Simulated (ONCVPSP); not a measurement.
Pseudopotential generation for tungsten (W): ONCV, PBE, fully relativistic.

```json
{"Element": "tungsten", "Generator": "ONCVPSP 4.0.1", "Type": "optimised norm-conserving Vanderbilt (ONCV)", "Functional": "PBE", "Relativity": "fully relativistic", "Frozen core": "[Xe] 4f14", "Valence charge": "6", "Reference configuration": "5d4 6s2", "Partial waves": "6s: rc 2.15 bohr, ncon 3, nbas 8, qcut 3 1/bohr, 3 projectors, debl 0.3 Ha; p scattering state at 0.1 Ha: rc 2.25 bohr, ncon 4, nbas 8, qcut 4.1 1/bohr, 2 projectors, debl 2.4 Ha; 5d: rc 1.80 bohr, ncon 3, nbas 8, qcut 5.5 1/bohr, 1 projector", "Local potential": "polynomial inside 1.60 bohr (lpopt 5, dvloc0 4 Ha)", "Core correction": "polynomial model core, fcfact 0.4"}
```

Open shells are filled in proportion to 2j + 1.

Problem. Is a potential produced?

Solution. No. ONCVPSP 4.0.1 stopped with "ERROR pspot: first pseudo wave function has node, program will stop": the optimised pseudo-wave of the first projector has a node, so the radial equation cannot be inverted for a potential. It happened in the s channel.

Run time: the ONCVPSP run behind this lasted 0.4 s of wall time on one thread (processor not recorded).
